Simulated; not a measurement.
The numbers below are computed, except where a source is named.
Removal energies from the darmstadtium ion Ds8+, [Rn] 5f14 6d2, by Delta-SCF beside the eigenvalue of the level emptied. Level of theory: scalar-relativistic Kohn-Sham, r2SCAN, spin-polarised, spherical densities, finite nucleus; meta-GGA in the generalised Kohn-Sham scheme; Fermi nuclear charge, rms radius of each element as measured or else 0.836 A^(1/3) + 0.57 fm (a radial shooting solver on a logarithmic mesh with Libxc functionals). Open shells are filled with parallel spins first.

removed from              final configuration  Delta-SCF (eV)  -eigenvalue (eV)
6d                              [Rn] 5f14 6d1          111.99            104.84
6p                          [Hg] 5f14 6p5 6d2          168.16            159.72
5f                              [Rn] 5f13 6d2          179.78            167.55
6s            [Xe] 4f14 5d10 5f14 6s1 6p6 6d2          239.19            229.45

Timing: 5 timed runs behind this took 0.43 to 0.45 s of wall time each (median 0.44 s), on one thread (processor not recorded).
